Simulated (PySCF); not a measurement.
silanone (H₂OSi), singlet, geometry from GFN2-xTB; CCSD/pcseg-1 (PySCF).

A correct input:

The PySCF input:
```python
from pyscf import gto, scf, cc

mol = gto.Mole()
mol.atom = '''
    Si    0.06685327   -0.42675674    0.00274181
    O    -0.16591088    1.05908930   -0.00680439
    H    -0.98465592   -1.43401683   -0.00031696
    H     1.37599714   -1.06410322    0.01636676
'''
mol.basis = 'pcseg-1'
mol.verbose = 4
mol.build()

mf = scf.RHF(mol)
mf.kernel()

mycc = cc.CCSD(mf)
mycc.kernel()
print('E(CCSD) = %.10f' % mycc.e_tot)
```

It converges to -365.19325 Eh.

Edit:
```diff
 mf = scf.RHF(mol)
-mf.kernel()
+mf.kernel
+print('E =', mf.e_tot)
```

**Question.** Predict the outcome of the edited job.

**Answer.** mf.kernel was named but not called. The script prints E = 0, as no SCF has run by then; the correlated step runs the SCF itself and ends at -365.19325 Eh, so the printed SCF energy alone is wrong.

Edit:
```diff
 mf = scf.RHF(mol)
+mf.max_cycle = 4
 mf.kernel()
```

**Question.** What does the program do after this edit?

**Answer.** max_cycle is too small for the SCF. The run doesn't converge: `SCF not converged.`.

Edit:
```diff
 mol.basis = 'pcseg-1'
+mol.unit = 'Bohr'
 mol.build()
```

**Question.** What does the program do after this edit?

**Answer.** unit='Bohr' was typed over coordinates in ångström. The run ends without an error, but with the wrong result: -360.83302 Eh against -365.19325 Eh for the correct input (4.36 Eh). Signs: nuclear repulsion 100.21 Eh in place of 53.03 Eh.

Edit:
```diff
 mycc = cc.CCSD(mf)
+mycc.max_cycle = 3
 mycc.kernel()
```

**Question.** What does the program do after this edit?

**Answer.** mycc.max_cycle is too small. The run doesn't converge: `CCSD not converged`.
